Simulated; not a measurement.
Trial structure: VOCl3, start shape: trigonal monopyramidal, O at the apex.

```xyz
5

V      0.0000     0.0000    -0.3895
O      0.0000     0.0000     1.5580
Cl     2.5195     0.0000    -0.3895
Cl    -1.2598     2.1820    -0.3895
Cl    -1.2598    -2.1820    -0.3895
```
Charge 0, spin multiplicity 1.

What does the optimisation end at, by PBE-D3(BJ)/def2-TZVP, restricted?

After 7 energy evaluations the energy has fallen by 5.00 eV and the intended bonds are there, in a shape that is tetrahedral. The end point (C3v): minimum.

Final geometry:
```xyz
5

V      0.0001     0.0000     0.0916
O      0.0003     0.0000     1.6633
Cl     2.0377     0.0000    -0.5853
Cl    -1.0191     1.7647    -0.5848
Cl    -1.0191    -1.7647    -0.5848
```

Bonds are judged by distance (1.2 times the sum of covalent radii, 1.32 for bridging hydrogen, 1.5 where pieces are held stiffly; atoms across a flat four-ring of two O, N, S or halogen bridges, and doubly bridged s-block atoms, are not joined).
